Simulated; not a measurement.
Species: Eu I. Configuration: [Kr] 4d10 4f7 5s1 5p6 6s2 7s1 (not the ground configuration).

Method: Dirac Kohn-Sham, LDA (Slater exchange, Perdew-Wang correlation), spin-unpolarised, spherical densities, finite nucleus; open shells fill j = l - 1/2 first; Fermi nuclear charge, rms radius 5.1115 fm; computed with a radial shooting solver on a logarithmic mesh with Libxc functionals.

Energy parts (hartree):
| part | energy |
|---|---|
| total | -10842.3026 |
| kinetic | 11784.3590 |
| electron-nucleus | -26593.7872 |
| Hartree | 4202.4858 |
| exchange-correlation | -235.3602 |

Orbitals (lengths in bohr, moments of r in powers of bohr; r(90%) holds 90 % of the orbital's charge):
orbital  occ.  eigenvalue (hartree)      <r^4>      <r>      <r^2>  r(90%)  small-component weight
1s1/2       2             -1774.120  1.229e-06  0.02234  0.0006803  0.0404                5.49e-02
2s1/2       2             -291.5078  0.0001959  0.09466    0.01064   0.147                1.21e-02
2p1/2       2             -276.7106  0.0001214  0.07909   0.007729   0.130                1.22e-02
2p3/2       4             -252.9237  0.0001579  0.08582   0.008967   0.139                1.13e-02
3s1/2       2             -64.36193   0.007679   0.2495    0.07124   0.367                3.81e-03
3p1/2       2             -57.95038   0.006997   0.2390    0.06642   0.359                3.75e-03
3p3/2       4             -53.10353   0.008524   0.2519    0.07358   0.377                3.51e-03
3d3/2       4             -41.95687   0.006214   0.2236    0.05891   0.349                3.40e-03
3d5/2       6             -40.90096   0.006606   0.2277    0.06091   0.355                3.33e-03
4s1/2       2             -13.01381     0.1918   0.5666     0.3627   0.815                1.21e-03
4p1/2       2             -10.53759     0.2196   0.5795     0.3826   0.844                1.13e-03
4p3/2       4              -9.46366     0.2678   0.6093     0.4226   0.887                1.05e-03
4d3/2       4              -5.37783     0.3912   0.6489     0.4892   0.977                8.82e-04
4d5/2       6              -5.18533     0.4173   0.6595     0.5052   0.993                8.59e-04
4f5/2       6              -0.43314      3.648   0.9200      1.122    1.59                4.83e-04
4f7/2       1              -0.40976      3.948   0.9339      1.159    1.62                4.73e-04
5s1/2       1              -1.94845      6.469    1.364      2.092    1.96                2.60e-04
5p1/2       2              -1.26689      10.73    1.526      2.640    2.23                2.08e-04
5p3/2       4              -1.11675      13.60    1.617      2.967    2.37                1.86e-04
6s1/2       2              -0.26470      333.0    3.628      14.83    5.26                3.98e-05
7s1/2       1              -0.05006      13890    9.447      99.15    13.4                6.38e-06

The highest occupied level is 7s1/2 at -1.362 eV. Summed over all electrons, <r^2> = 165.3 bohr^2, which gives a Langevin (diamagnetic) susceptibility term of -131 x 10^-6 cm^3/mol.

The run behind this needed 0.14 s on one thread (processor not recorded).
